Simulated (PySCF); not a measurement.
All of these have the formula C5H9FO. Method: TDDFT PBE0/def2-SVPD, vertical, gas phase, core orbitals frozen in the response in PySCF. Geometries: GFN2-xTB; one conformer of each isolated species. Triplets are in the Tamm–Dancoff approximation.

Question: Rank by computed LUMO energy, lowest first.
A. `CC(C)(C)C(=O)F`
B. `C[C@@H](F)[C@H]1O[C@@H]1C`
C. `CC(=C(F)OC)C`
D. `C/C=C(/CF)OC`

Answer: A (-0.46 eV), D (0.19 eV), C (0.59 eV), B (0.91 eV).

```tsv
SMILES	LUMO (eV)	HOMO (eV)	f (S1)	T1 (eV)	first f ≥ 0.01 (nm)	S1 mainly
CC(C)(C)C(=O)F	-0.46	-8.82	0.003	5.37	151	H→L (96%)
C/C=C(/CF)OC	0.19	-6.54	0.126	3.94	206	H→L (60%)
COC(F)=C(C)C	0.59	-6.29	0.006	4.37	191	H→L (95%)
C[C@@H](F)[C@H]1O[C@@H]1C	0.91	-8.09	0.009	7.62	146	H→L (89%)
```

H and L stand for HOMO and LUMO.

- `CC(C)(C)C(=O)F`: Löwdin shares by element: HOMO oxygen 58%, carbon 20% or more, fluorine 10%; LUMO carbon 45% or more, oxygen 33%, fluorine 10%.
- `C/C=C(/CF)OC`: Löwdin shares by element: HOMO carbon 57% or more, oxygen 25% (atoms not listed hold the other 18%); LUMO carbon 58% or more, fluorine 8% (atoms not listed hold the other 33%).
- `COC(F)=C(C)C`: Löwdin shares by element: HOMO carbon 54% or more, oxygen 16%, fluorine 7% (atoms not listed hold the other 22%); LUMO carbon 50% or more (atoms not listed hold the other 50%).
- `C[C@@H](F)[C@H]1O[C@@H]1C`: Löwdin shares by element: HOMO oxygen 60%, carbon 21% or more (atoms not listed hold the other 18%); LUMO carbon 44% or more (atoms not listed hold the other 56%).

Timing: 4 timed runs behind this (TDDFT PBE0/def2-SVPD; inputs of 16 atoms) took 41 to 70 s of wall time each, on one thread of Arm Neoverse V1 (where recorded). Some hosts were shared, so the times are rough.
